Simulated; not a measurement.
Cost and result up the ladder for Cu(IH)F (C3H4CuFN2) (11 atoms). Charge 0, multiplicity 1. Geometry: PBE0-D4/def2-SVP.

```xyz
11

Cu    1.200    2.143    0.694
C     0.324    0.577    0.187
N     0.734   -0.382   -0.676
C    -0.178   -1.406   -0.811
C    -1.218   -1.087    0.003
N    -0.884    0.115    0.589
H     1.622   -0.328   -1.158
H    -0.021   -2.262   -1.460
H    -2.148   -1.609    0.205
H    -1.458    0.618    1.252
F     2.028    3.620    1.174
```

Hardware A = 2 threads of AMD EPYC 7R13 on a shared host; B = 2 threads of AMD EPYC 7R13 on a shared host and a share (18 GiB) of an NVIDIA H100 80GB HBM3. Times are rough, and most runs start from the orbitals of an earlier one. PBE0-D4/def2-TZVPD serves as the yardstick here, not as an exact answer. Differences are given only for rows in sets of like size (and for xTB, whose basis is part of the method), since another set adds its own error. Binding counts from free atoms at the same level (Cu doublet, C triplet, N quartet, H doublet, F doublet; other spins of the atoms weren't run), without zero-point energy or a counterpoise term.

Correlated methods freeze 15 core orbitals. The rows differ in basis, and correlated rows in double-zeta sets carry the largest basis error.

Correlated methods converge slowly with the basis, most of all in double-zeta sets.

```json
{"level": "PBE0-D4/def2-TZVPD [B]", "functions": "309", "wall time": "1.9 s", "binding energy per atom (eV)": "4.34", "difference from PBE0-D4/def2-TZVPD (eV)": "0.00", "remarks": "–"}
{"level": "PBE-D4/def2-SVP [A]", "functions": "135", "wall time": "2.2 s", "binding energy per atom (eV)": "4.59", "difference from PBE0-D4/def2-TZVPD (eV)": "–", "remarks": "–"}
{"level": "PBE-D4/def2-TZVPD [B]", "functions": "309", "wall time": "2.3 s", "binding energy per atom (eV)": "4.51", "difference from PBE0-D4/def2-TZVPD (eV)": "0.18", "remarks": "–"}
{"level": "CCSD(T)/def2-SVP [B]", "functions": "135", "wall time": "2.5 s", "binding energy per atom (eV)": "4.04", "difference from PBE0-D4/def2-TZVPD (eV)": "–", "remarks": "test for broken spin undecided"}
{"level": "PBE0-D4/def2-SVP [A]", "functions": "135", "wall time": "2.9 s", "binding energy per atom (eV)": "4.40", "difference from PBE0-D4/def2-TZVPD (eV)": "–", "remarks": "–"}
{"level": "revPBE-D4/def2-TZVP [A]", "functions": "255", "wall time": "4.3 s", "binding energy per atom (eV)": "4.36", "difference from PBE0-D4/def2-TZVPD (eV)": "0.02", "remarks": "–"}
{"level": "PBE-D4/def2-TZVP [A]", "functions": "255", "wall time": "4.5 s", "binding energy per atom (eV)": "4.51", "difference from PBE0-D4/def2-TZVPD (eV)": "0.17", "remarks": "–"}
{"level": "MP2/def2-TZVP [A]", "functions": "255", "wall time": "7.5 s", "binding energy per atom (eV)": "4.28", "difference from PBE0-D4/def2-TZVPD (eV)": "-0.06", "remarks": "test for broken spin undecided"}
{"level": "PBE0-D4/def2-TZVP [A]", "functions": "255", "wall time": "8 s", "binding energy per atom (eV)": "4.33", "difference from PBE0-D4/def2-TZVPD (eV)": "-0.01", "remarks": "–"}
{"level": "r2SCAN-D4/def2-TZVP (with forces) [A]", "functions": "255", "wall time": "11 s", "binding energy per atom (eV)": "4.32", "difference from PBE0-D4/def2-TZVPD (eV)": "-0.01", "remarks": "–"}
{"level": "r2SCANh-D4/def2-TZVP [A]", "functions": "255", "wall time": "13 s", "binding energy per atom (eV)": "4.26", "difference from PBE0-D4/def2-TZVPD (eV)": "-0.07", "remarks": "–"}
```
